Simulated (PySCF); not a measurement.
# H$_{3}$Al, SMILES `[AlH3]` (charge 0, multiplicity 1)

Calculation: PySCF 2.14.0 with PBE-D3(BJ)/def2-TZVP // r2SCAN-D4/def2-TZVP.

```yaml
HOMO: -7.30 eV
dipole_moment: 0.00 D
LUMO: -2.53 eV
HOMO–LUMO gap: 4.77 eV
total_energy: -244.0516 Ha
cost: very roughly 4 core-seconds
```

```xyz
4

Al     0.0000     0.0000    -0.3709
H     -1.3315    -0.8273    -0.6000
H      1.3754    -0.7563    -0.1555
H     -0.0438     1.5836    -0.3568
```
Charge 0, spin multiplicity 1.
